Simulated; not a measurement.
The numbers below are computed, except where a source is named.
Charge is removed step by step from the 7s down level of neutral tennessine, starting from [Rn] 5f14 6d10 7s(up 1, down 1) 7p5. Code: a radial shooting solver on a logarithmic mesh with Libxc functionals. Model: scalar-relativistic Kohn-Sham, BLYP, spin-polarised, spherical densities, finite nucleus; open shells are filled with parallel spins first (spin-orbit coupling, left out, can overturn this in heavy ions); Fermi nuclear charge, rms radius 6.13 fm (estimated from 0.836 A^(1/3) + 0.57 fm).

removed (e)  E - E(0) (eV)  eigenvalue (eV)  E minus straight line (eV)
0                    0.000          -24.235                       0.000
0.1                  2.465          -25.099                      -0.406
0.2                  5.017          -25.977                      -0.725
0.3                  7.658          -26.868                      -0.956
0.4                 10.388          -27.770                      -1.097
0.5                 13.209          -28.684                      -1.147
0.6                 16.121          -29.609                      -1.105
0.7                 19.127          -30.543                      -0.971
0.8                 22.226          -31.488                      -0.742
0.9                 25.421          -32.441                      -0.419
1                   28.711          -33.403                       0.000

Removing the whole electron costs 28.711 eV by Delta-SCF, against 24.235 eV from minus the eigenvalue at the starting occupation. Slater's transition state (half an electron removed) gives 28.684 eV. Integrating minus the eigenvalue over the occupation (Janak's theorem) gives 28.729 eV. In this scalar-relativistic scheme the density is built from large components alone, so the theorem holds only approximately. The mean slope of the eigenvalue, de/dn, is 9.17 eV per electron.

Run times: 11 timed runs behind this took 0.48 to 0.5 s of wall time each (median 0.49 s), on one thread (processor not recorded).
